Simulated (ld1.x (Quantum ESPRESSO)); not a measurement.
**neodymium: TM pseudisation with PBEsol, scalar-relativistic reference atom.**

- Element: Nd
- Generator: ld1.x (Quantum ESPRESSO) 7.5
- Type: norm-conserving Troullier–Martins (Kleinman–Bylander form)
- Functional: PBEsol
- Relativity: scalar-relativistic
- Frozen core: [Kr] 4d10
- Valence charge: 14
- Reference configuration: 4f4 5s2 5p6 5d0 6s2 6p0
- Partial waves: 5s (bound): rc 2.00 bohr; 5p (bound): rc 2.40 bohr; 4f (bound): rc 1.75 bohr; 5d (bound, empty): rc 4.00 bohr
- Local potential: the d channel
- Core correction: none

Occupied shells without a wave of their own: 6s. They enter only through the test configuration that unscreens the potential.

(1) Does the generator finish with these settings?

Results:

(1) No. ld1.x (Quantum ESPRESSO) 7.5 stopped with "run_pseudo: Errors in PS-KS equation": the pseudo-atom solver did not find the valence states with the expected number of nodes, which is the usual sign of a ghost state. Before that it printed "Warning: n=2, l=0 expected 1 nodes, found 2".

Cost: the calculation behind this lasted 1.8 s of wall time on one thread (processor not recorded).
